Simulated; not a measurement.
The numbers below are computed, except where a source is named.
The americium ion Am2+, configuration [Xe] 4f14 5d10 5f8 6s1 6p6 (not the ground configuration).

Level of theory: non-relativistic Kohn-Sham, PBE, spin-polarised, spherical densities, point nucleus; open shells are filled with parallel spins first (spin-orbit coupling, left out, can overturn this in heavy ions); relativity is left out, which matters for an element this heavy (a radial shooting solver on a logarithmic mesh with Libxc functionals).

Energy parts (hartree):
total: -27698.7539
kinetic: 27693.3770
electron-nucleus: -65686.6981
Hartree: 10753.6615
exchange-correlation: -459.0944

Orbitals (lengths in bohr, moments of r in powers of bohr; <r^-3> diverges for s and p1/2; r(90%) holds 90 % of the orbital's charge):
orbital  occ.  eigenvalue (hartree)  r(90%)      <r^2>  <r^-3>
1s up       1             -3946.531  0.0283  0.0003383       -
1s down     1             -3946.529  0.0283  0.0003383       -
2s up       1             -689.1082   0.102   0.005182       -
2s down     1             -689.1050   0.102   0.005182       -
2p up       3             -667.4652  0.0903   0.003801   31110
2p down     3             -667.4629  0.0903   0.003801   31110
3s up       1             -175.6087   0.240    0.03107       -
3s down     1             -175.5751   0.240    0.03107       -
3p up       3             -164.9465   0.233    0.02830    7090
3p down     3             -164.9155   0.233    0.02830    7091
3d up       5             -145.0262   0.208    0.02134    1295
3d down     5             -145.0034   0.208    0.02134    1295
4s up       1             -45.16451   0.498     0.1381       -
4s down     1             -45.15082   0.498     0.1381       -
4p up       3             -40.18715   0.502     0.1382    1859
4p down     3             -40.17251   0.502     0.1381    1858
4d up       5             -30.89266   0.507     0.1360   313.0
4d down     5             -30.87517   0.507     0.1359   312.9
4f up       7             -17.97129   0.505     0.1256   81.99
4f down     7             -17.94434   0.505     0.1255   81.98
5s up       1             -10.08457    1.01     0.5776       -
5s down     1              -9.96874    1.01     0.5746       -
5p up       3              -8.12530    1.06     0.6281   450.6
5p down     3              -8.00315    1.06     0.6243   454.8
5d up       5              -4.68684    1.20     0.7788   63.29
5d down     5              -4.55115    1.20     0.7732   64.07
6s up       1              -1.79608    2.31      2.949       -
6s down     0              -1.67401    2.37      3.069       -
6p up       3              -1.26167    2.63      3.752   67.82
6p down     3              -1.16109    2.72      3.980   62.04
5f up       7              -0.80030    1.93      1.781   8.286
5f down     1              -0.65696    2.03      1.929   8.120

The highest occupied level is 5f down at -17.877 eV. The configuration is held as typed, so some empty levels lie below it. The density falls to 0.001 e/bohr^3 at r = 3.74 bohr. Virial ratio -V/T = 2.00019. The spin density at the nucleus is 85.29 e/bohr^3 (1s 0.16, 2s -0.28, 3s -0.84, 4s 0.19, 5s -3.96, 6s 90.02). Spin moment in Bohr magnetons: 7. The electron density at the nucleus is 6.194e+05 e/bohr^3. Summed over all electrons, <r^2> = 57.91 bohr^2, which gives a Langevin (diamagnetic) susceptibility term of -45.9 x 10^-6 cm^3/mol.

The run behind this took 0.24 s (wall time) on one thread (processor not recorded).
